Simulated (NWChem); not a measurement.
```csv
,SMILES,formula,geometry optimised at
A,[Ga][Cl],"GaCl, singlet",B3LYP/6-31G* (spherical d)
B,[SiH](Cl)(I)I,SiHI2Cl,PBE-D3(BJ)/def2-SVP
C,[NH2][MgH],MgNH3,PBE0-D3(BJ)/def2-TZVP
D,[CH3][Ge][Cl],"CH3ClGe, singlet",PBE0/def2-SVP
```

Question: Rank by dipole moment, lowest first, as NWChem gives it at TPSS/def2-TZVP; def2 core potentials past Kr.

Answer: B (0.61 D), C (0.90 D), D (2.14 D), A (2.50 D)
